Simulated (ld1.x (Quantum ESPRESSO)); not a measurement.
Pr (Z = 59): TM pseudisation with PBE, scalar-relativistic reference atom.

| Quantity | Value |
| --- | --- |
| Element | Pr |
| Generator | ld1.x (Quantum ESPRESSO) 7.5 |
| Type | norm-conserving Troullier–Martins (Kleinman–Bylander form) |
| Functional | PBE |
| Relativity | scalar-relativistic |
| Frozen core | [Kr] |
| Valence charge | 23 |
| Reference configuration | 4d10 4f3 5s2 5p6 5d0 6s2 6p0 |
| Partial waves | 5s (bound): rc 1.90 bohr; 5p (bound): rc 1.55 bohr; 4d (bound): rc 0.75 bohr; 4f (bound): rc 1.20 bohr |
| Local potential | all-electron potential smoothed inside 0.80 bohr (lloc = -1) |
| Core correction | Bessel-smoothed model core inside 0.70 bohr |

Occupied shells without a wave of their own: 6s. They enter only through the test configuration that unscreens the potential, and ld1.x also counts them in the model core charge.

Question: Is a potential produced?

Answer: No. ld1.x (Quantum ESPRESSO) 7.5 stopped with "run_pseudo: Errors in PS-KS equation": the pseudo-atom solver did not find the valence states with the expected number of nodes, which is the usual sign of a ghost state. Before that it printed "Warning: n=2, l=0 expected 1 nodes, found 2".

The run behind this lasted 1 s of wall time on one thread (processor not recorded).
